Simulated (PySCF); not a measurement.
Intended: Cl2Sn, charge -1, doublet, geometry from GFN2-xTB (such geometries of metal compounds can be far from the true shape) (a state made from the parent by changing its charge; the spin is typed, not shown lowest) (all electrons, no relativity) (in this run its highest filled SCF level lies above zero, so its values depend strongly on the basis, on diffuse functions most of all), BLYP/STO-3G (PySCF).

PySCF was given this input:
```python
from pyscf import gto, scf, dft

mol = gto.Mole()
mol.atom = '''
    Sn    0.01076359   -0.01024665    0.63912643
    Cl    1.23230621    1.55893049   -0.93616015
    Cl   -1.26396382   -1.52879329   -0.94362347
'''
mol.basis = 'sto-3g'
mol.charge = -1
mol.spin = 1
mol.verbose = 5
mol.build()

mf = dft.UKS(mol)
mf.xc = 'blyp'
mf.grids.level = 0
mf.kernel()
```

What the program printed (banner, timings and long lists left out):

```
PySCF version 2.14.0

[INPUT] verbose = 5
[INPUT] max_memory = 4000
[INPUT] num. atoms = 3
[INPUT] num. electrons = 85
[INPUT] charge = -1
[INPUT] spin (= nelec alpha-beta = 2S) = 1
[INPUT] symmetry False subgroup None
[INPUT] Mole.unit = angstrom
[INPUT] Symbol           X                Y                Z      unit          X                Y                Z       unit  Magmom
[...]
[INPUT] ---------------- BASIS SET ----------------
[INPUT] l, kappa, [nprim/nctr], expnt,             c_1 c_2 ...
[INPUT] Sn
[...]
                                978.2371611       0.5353281423
                                264.7491522       0.4446345422
[...]
                                109.6946243       0.3995128261
                                35.67609636       0.7001154689
[...]
                                18.043066         0.2175436044
                                6.96157579        0.9166769611
[...]
                                2.174045204       0.0576109534
                                0.9570200509      1.115578745
[...]
                                0.3357601616      -0.1972567438
                                0.1483111678      1.375495512
[...]
                                109.6946243       0.6076837186
                                35.67609636       0.3919573931
[...]
                                18.043066         0.5777664691
                                6.96157579        0.4846460366
[...]
                                2.174045204       0.5852047641
                                0.9570200509      0.543944204
[...]
                                0.3357601616      0.629032369
                                0.1483111678      0.6662832743
[...]
                                18.043066         0.6555473627
                                6.96157579        0.286573259
[...]
                                2.174045204       0.6686785577
                                0.9570200509      0.3052468245
[INPUT] Cl
[...]
                                109.5358542       0.5353281423
                                29.64467686       0.4446345422
[...]
                                9.053563477       0.3995128261
                                2.944499834       0.7001154689
[...]
                                0.5940934274      0.2255954336
                                0.232524141       0.900398426
[...]
                                9.053563477       0.6076837186
[...]
 -3.82989661e-01 -3.78496739e-01 -1.37089781e-01 -1.33545091e-01
 -1.25800011e-01 -1.23578632e-01 -1.23078339e-01 -4.96186390e-02
  1.20464409e-02  5.56785553e-02  5.67029261e-02  6.55001404e-02
  6.61215403e-02  1.15367346e-01  2.53597724e-01  3.27421862e-01
  3.38689540e-01]
multiplicity <S^2> = 0.75087874  2S+1 = 2.0008785
nelec by numeric integration = [43.00492165 42.00493242]
E1 = -10317.78971754413  E2 = 3049.124906607965  Ecoul = 3267.429468818058  Exc = -218.30456221009325
cycle= 7 E= -6875.54601841253  delta_E= -3.19e-10  |g|= 5.12e-06  |ddm|= 6.53e-05
  alpha mo_energy =
[-1.01648729e+03 -1.47709774e+02 -1.40588497e+02 -1.40588174e+02
 -1.40587614e+02 -9.93048768e+01 -9.93048701e+01 -2.67193639e+01
 -2.41254073e+01 -2.41243814e+01 -2.41219159e+01 -1.63379543e+01
 -1.63379181e+01 -1.63363136e+01 -1.63356986e+01 -1.63353678e+01
 -8.60367871e+00 -8.60344670e+00 -6.45696912e+00 -6.45669713e+00
 -6.44748487e+00 -6.44742612e+00 -6.44733509e+00 -6.44728573e+00
 -3.54970658e+00 -2.47799574e+00 -2.47486124e+00 -2.46746805e+00
 -3.83980980e-01 -3.79141191e-01 -1.37598521e-01 -1.34174700e-01
 -1.28238814e-01 -1.25999723e-01 -1.25870826e-01 -6.22154442e-02
  1.03243267e-02  5.15543224e-02  5.37574117e-02  6.40441460e-02
  6.52707439e-02  1.03023074e-01  2.06040168e-01  3.12899925e-01
  3.26310611e-01]
  beta  mo_energy =
[-1.01648680e+03 -1.47709459e+02 -1.40588287e+02 -1.40587970e+02
 -1.40586741e+02 -9.93047722e+01 -9.93047653e+01 -2.67187959e+01
 -2.41250753e+01 -2.41240562e+01 -2.41207279e+01 -1.63377636e+01
 -1.63377071e+01 -1.63355435e+01 -1.63349334e+01 -1.63344292e+01
 -8.60355416e+00 -8.60332322e+00 -6.45703739e+00 -6.45676652e+00
 -6.44728457e+00 -6.44723548e+00 -6.44698522e+00 -6.44692619e+00
 -3.54796446e+00 -2.47703414e+00 -2.47392087e+00 -2.46371531e+00
 -3.82988749e-01 -3.78495853e-01 -1.37091118e-01 -1.33546541e-01
 -1.25801416e-01 -1.23580059e-01 -1.23079685e-01 -4.96184804e-02
  1.20470492e-02  5.56794245e-02  5.67039095e-02  6.55011650e-02
  6.61224804e-02  1.15367145e-01  2.53596889e-01  3.27421601e-01
  3.38689118e-01]
multiplicity <S^2> = 0.7508788  2S+1 = 2.0008786
nelec by numeric integration = [43.00492165 42.00493242]
E1 = -10317.789758463212  E2 = 3049.1249475270624  Ecoul = 3267.4295069200075  Exc = -218.30455939294507
Extra cycle  E= -6875.54601841251  delta_E= 1.55e-11  |g|= 6.23e-06  |ddm|= 4.4e-05
converged SCF energy = -6875.54601841251  <S^2> = 0.7508788  2S+1 = 2.0008786
```

What went wrong, and how is it mended?

grids.level = 0 is too coarse. The run ends without an error, but with the wrong result: -6875.54602 Eh against -6875.47604 Eh for the correct input (-43.91 kcal/mol). Signs: electrons on the grid 85.010 in place of 85.000. Mend: leave the default.
```diff
 mf.xc = 'blyp'
-mf.grids.level = 0
 mf.kernel()
```
